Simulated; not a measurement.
Reaction (substitution at a C–C bond): `CC(N)S` + `BO` → `BOC(N)S` + CH₄

Isolated molecules relaxed with PBE0-D4/def2-TZVP; ΔE leaves out vibrations. CCSD(T)/CBS is the MP2 limit (def2-TZVPP, def2-QZVPP) plus CCSD(T) − MP2 in def2-TZVPP, frozen cores. This one scheme is used for every species. Functionals use def2-TZVPP. B3LYP here is the variant with VWN-RPA as its local correlation; programs differ in this. Each species was taken in one conformer, which may not be the lowest.

`CC(N)S`:

Z-matrix (Å, degrees):
```
C
C 1 1.518
H 1 1.093 2 111.9
H 1 1.093 2 110.5 3 120.8
H 1 1.095 2 109.6 3 -119.6
N 2 1.445 1 115.5 3 177.7
S 2 1.830 1 111.9 3 -62.6
H 2 1.093 1 109.6 3 56.6
H 6 1.012 2 110.6 1 -68.6
H 6 1.014 2 110.5 1 51.4
H 7 1.342 2 96.9 1 35.3
```

`BO`:

```xyz
5

B     0.421   -0.005   -0.018
O    -0.827    0.316   -0.414
H     1.322    0.410   -0.685
H     0.598   -0.678    0.962
H    -1.514   -0.042    0.154
```

`BOC(N)S`:

Z-matrix (Å, degrees):
```
C
O 1 1.431
S 1 1.817 2 109.5
N 1 1.411 2 113.4 3 118.4
H 1 1.093 2 108.1 3 -119.8
B 2 1.343 1 121.2 3 118.1
H 3 1.342 1 95.8 2 -41.8
H 4 1.012 1 111.6 2 -56.0
H 4 1.011 1 112.0 2 67.7
H 6 1.195 2 117.1 1 179.0
H 6 1.203 2 120.0 1 -0.8
```

CH₄:

Z-matrix (Å, degrees):
```
C
H 1 1.090
H 1 1.090 2 109.5
H 1 1.090 2 109.5 3 -120.0
H 1 1.090 2 109.5 3 120.0
```

Problem. Is it downhill or uphill in electronic energy at CCSD(T)/CBS, and by how much? (An estimate is asked.)

Solution. The program gave: Uphill: ΔE = +3.2 kcal/mol.

Problem. What do these levels give: PBE-D4, r2SCAN-D4, PBE0-D4, B3LYP-D4, PBE0, B3LYP, MP2/def2-TZVPP, CCSD/def2-TZVPP, CCSD(T)/def2-TZVPP, MP2/def2-QZVPP, HF/CBS(def2), CCSD/CBS(def2)? (An estimate is asked.)

Solution. The calculation gave: PBE-D4 0.9, r2SCAN-D4 0.6, PBE0-D4 2.0, B3LYP-D4 0.6, PBE0 2.1, B3LYP 0.8, MP2/def2-TZVPP 3.3, CCSD/def2-TZVPP 2.8, CCSD(T)/def2-TZVPP 2.4, MP2/def2-QZVPP 3.8, HF/CBS(def2) 2.3, CCSD/CBS(def2) 3.6 kcal/mol.

Largest T1 diagnostic among the species: 0.014.

From PBE to PBE0 (25 % exact exchange), in def2-TZVPP and without D4, ΔE moves by +1.1 kcal/mol.

Wall times of runs on species here (5 to 11 atoms): PBE-D4/def2-TZVPP single point (4 runs), 0.3 to 3.8 s each on 2 to 4 threads; B3LYP-D4/def2-TZVPP single point (4 runs), 0.4 to 6.5 s each on 2 to 4 threads; r2SCAN-D4/def2-TZVPP single point (4 runs), 0.6 to 7 s each on 2 to 4 threads; PBE0-D4/def2-TZVP relaxation (4 runs), 0.85 to 32 s each on 2 to 4 threads; CCSD(T)/def2-QZVPP single point (2 runs), 4.8 to 37 s each on 2 threads; CCSD(T)/def2-TZVPP single point (4 runs), 0.55 s to 7.8 min each on 2 to 4 threads. The processor was Arm Neoverse V1 (where recorded). Some hosts were shared with other jobs. The program was a development build.
